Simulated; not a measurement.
Values are calculated unless marked as measured or tabulated.
Isoelectronic series with 12 electrons, each ion in its NIST ground configuration. Code: a radial shooting solver on a logarithmic mesh with Libxc functionals. Model: scalar-relativistic Kohn-Sham, BLYP, spin-polarised, spherical densities, point nucleus. Total energies (hartree) and mean radii <r> (bohr):

ion,configuration,E (hartree),3s,2p
Mg,[Ne] 3s2,-200.41792,3.136,0.6900
Cl5+,[Ne] 3s2,-454.41141,1.310,0.4033
Ti10+,[Ne] 3s2,-816.05086,0.8644,0.2859
Co15+,[Ne] 3s2,-1286.53787,0.6478,0.2214
Ge20+,[Ne] 3s2,-1867.64432,0.5180,0.1804
Rb25+,[Ne] 3s2,-2561.63187,0.4310,0.1521
Mo30+,[Ne] 3s2,-3371.27922,0.3684,0.1313
Ag35+,[Ne] 3s2,-4299.93586,0.3210,0.1153
Te40+,[Ne] 3s2,-5351.59608,0.2838,0.1027
La45+,[Ne] 3s2,-6530.9966,0.2537,0.09238
Sm50+,[Ne] 3s2,-7843.7438,0.2289,0.08384
Ho55+,[Ne] 3s2,-9296.4818,0.2079,0.07664
Hf60+,[Ne] 3s2,-10897.1157,0.1899,0.07046
Ir65+,[Ne] 3s2,-12655.1136,0.1743,0.06511
Pb70+,[Ne] 3s2,-14581.9238,0.1605,0.06041
Fr75+,[Ne] 3s2,-16691.5645,0.1482,0.05625

Time and hardware: 16 timed runs behind this took 0.11 to 0.13 s of wall time each (median 0.12 s), on one thread (processor not recorded).
